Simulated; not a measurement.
Reactions of BBrH$_{4}$Si, SMILES `B[SiH2]Br`.

Program: an electronic-structure code. Geometries: PBE0-D4/def2-TZVP. ΔE: electronic, gas phase. CCSD(T)/CBS is the MP2 limit (def2-TZVPP, def2-QZVPP) plus CCSD(T) − MP2 in def2-TZVPP, frozen cores. This one scheme is used for every species. def2 core potentials past Kr. For Br, In outer-core shells are correlated without core-valence functions, which leaves a few kJ/mol of doubt a bond. Scalar relativity is left out up to krypton. Each species was taken in one conformer, which may not be the lowest. Close contacts that the SMILES don't draw, and that count in the energies: O···B 1.68 Å in `BCO`; H···Al 1.92 Å in `B[S][Al]([F])[F]`.

(1) Order these by ΔE at CCSD(T)/CBS, lowest first. (Best estimate.)
A. `B[SiH2]Br` + `[F][Al]([F])[SH]` → `B[S][Al]([F])[F]` + `[SiH3]Br`
B. `B[SiH2]Br` + H₂ → `[SiH3]Br` + BH₃
C. `B[SiH2]Br` + `BOCO` → `BO[SiH2]Br` + `BCO`
D. `B[SiH2]Br` + HBr → `Br[SiH2]Br` + BH₃
E. `B[SiH2]Br` + `C=C=NC` → `BN=C=C` + `C[SiH2]Br`
F. `B[SiH2]Br` + `BCO` → `OC[SiH2]Br` + `BB`
G. `B[SiH2]Br` + `BC(C)=C=C` → `BC(B)=C=C` + `C[SiH2]Br`
H. `B[SiH2]Br` + `[InH3]` → `B[SiH2][InH2]` + HBr

Largest T1 diagnostic: 0.017, for `BN=C=C`.

Answers

(1) E (-216.7 kJ/mol), C (-159.9 kJ/mol), A (-118.2 kJ/mol), D (-108.6 kJ/mol), G (-96.3 kJ/mol), B (-34.1 kJ/mol), F (-5.1 kJ/mol), H (+29.5 kJ/mol).

Wall times of runs on species here (2 to 12 atoms): PBE0-D4/def2-TZVPP single point (20 runs), 0.05 to 3.6 s each; PBE0-D4/def2-TZVP vibrational analysis (19 runs), 0.15 s to 2.8 min each. They ran on 2 to 4 threads of various AMD EPYC, Arm Neoverse and Intel Xeon processors (where recorded). Some hosts were shared, so the times are rough. The program was a development build.
